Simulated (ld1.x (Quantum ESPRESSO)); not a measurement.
Fr (Z = 87) TM: all-electron and pseudo phase curves

francium (Fr), norm-conserving Troullier–Martins (Kleinman–Bylander form), made with ld1.x (Quantum ESPRESSO) 7.5 (PBE, scalar-relativistic). Core [Xe] 4f14 5d10, reference 6s2 6p6 7s1 7p0. Waves: 6s (bound): rc 2.75 bohr; 6p (bound): rc 3.50 bohr; 6d channel at 0.45 Ry: rc 3.20 bohr. Local part: all-electron potential smoothed inside 2.20 bohr (lloc = -1). Core correction: none.

Occupied shells without a wave of their own: 7s. They enter only through the test configuration that unscreens the potential.

The phase is arctan(r·u′/u) with u = r·R(r), unwrapped; energies in Ry, scanned from -4 to 5 Ry. A pole is an energy at which the radial function vanishes at the test radius. The pseudo phase is shifted by a multiple of π to meet the all-electron one at the reference energy, and phase errors are pseudo minus all-electron; the curves can meet again beyond the range given. Levels narrower than the energy grid can be missing from the lists of poles.

**Question.** For each channel, where are the poles, and over which energies does the pseudopotential scatter like the atom?

**Answer.**

```tsv
channel	radius (bohr)	reference energy (Ry)	poles, all-electron	poles, pseudo	unbroken range about the reference energy with phases within 0.05 rad	phase error 1 Ry above the reference energy (rad)
s	3.82	-2.09	-2.06, 1.53	-2.06, 0.15, 2.06	not even at the reference energy	-0.005
p	3.82	-0.90	-0.75, 2.65	-0.75, 1.81, 4.32	-0.9 to 0.3	-0.021
d	3.82	0.45	0.80, 4.48	0.80, 3.59	below 1.8	-0.012
```

The potential misses its own reference levels by up to 0.8 eV.

Phases in the d channel:

```json
{"E (Ry)": "-4.00", "all-electron": "1.439", "pseudo": "1.438"}
{"E (Ry)": "-3.76", "all-electron": "1.434", "pseudo": "1.434"}
{"E (Ry)": "-3.52", "all-electron": "1.429", "pseudo": "1.429"}
{"E (Ry)": "-3.28", "all-electron": "1.424", "pseudo": "1.424"}
{"E (Ry)": "-3.04", "all-electron": "1.418", "pseudo": "1.418"}
{"E (Ry)": "-2.80", "all-electron": "1.411", "pseudo": "1.411"}
{"E (Ry)": "-2.56", "all-electron": "1.404", "pseudo": "1.404"}
{"E (Ry)": "-2.32", "all-electron": "1.395", "pseudo": "1.395"}
{"E (Ry)": "-2.08", "all-electron": "1.384", "pseudo": "1.384"}
{"E (Ry)": "-1.84", "all-electron": "1.371", "pseudo": "1.371"}
{"E (Ry)": "-1.60", "all-electron": "1.355", "pseudo": "1.355"}
{"E (Ry)": "-1.36", "all-electron": "1.335", "pseudo": "1.335"}
{"E (Ry)": "-1.12", "all-electron": "1.308", "pseudo": "1.307"}
{"E (Ry)": "-0.88", "all-electron": "1.268", "pseudo": "1.268"}
{"E (Ry)": "-0.64", "all-electron": "1.204", "pseudo": "1.204"}
{"E (Ry)": "-0.40", "all-electron": "1.081", "pseudo": "1.081"}
{"E (Ry)": "-0.16", "all-electron": "0.752", "pseudo": "0.755"}
{"E (Ry)": "0.08", "all-electron": "-0.403", "pseudo": "-0.384"}
{"E (Ry)": "0.32", "all-electron": "-1.229", "pseudo": "-1.221"}
{"E (Ry)": "0.56", "all-electron": "-1.463", "pseudo": "-1.459"}
{"E (Ry)": "0.80", "all-electron": "-1.571", "pseudo": "-1.570"}
{"E (Ry)": "1.04", "all-electron": "-1.642", "pseudo": "-1.644"}
{"E (Ry)": "1.28", "all-electron": "-1.705", "pseudo": "-1.711"}
{"E (Ry)": "1.52", "all-electron": "-1.775", "pseudo": "-1.790"}
{"E (Ry)": "1.76", "all-electron": "-1.873", "pseudo": "-1.917"}
{"E (Ry)": "2.00", "all-electron": "-2.053", "pseudo": "-2.216"}
{"E (Ry)": "2.24", "all-electron": "-2.523", "pseudo": "-3.254"}
{"E (Ry)": "2.48", "all-electron": "-3.613", "pseudo": "-4.194"}
{"E (Ry)": "2.72", "all-electron": "-4.216", "pseudo": "-4.460"}
{"E (Ry)": "2.96", "all-electron": "-4.427", "pseudo": "-4.572"}
{"E (Ry)": "3.20", "all-electron": "-4.528", "pseudo": "-4.639"}
{"E (Ry)": "3.44", "all-electron": "-4.588", "pseudo": "-4.687"}
{"E (Ry)": "3.68", "all-electron": "-4.629", "pseudo": "-4.728"}
{"E (Ry)": "3.92", "all-electron": "-4.660", "pseudo": "-4.769"}
{"E (Ry)": "4.16", "all-electron": "-4.684", "pseudo": "-4.820"}
{"E (Ry)": "4.40", "all-electron": "-4.706", "pseudo": "-4.899"}
{"E (Ry)": "4.64", "all-electron": "-4.725", "pseudo": "-5.077"}
{"E (Ry)": "4.88", "all-electron": "-4.744", "pseudo": "-5.898"}
```

Cost: the calculation behind this took 2.9 s of wall time on one thread (processor not recorded).
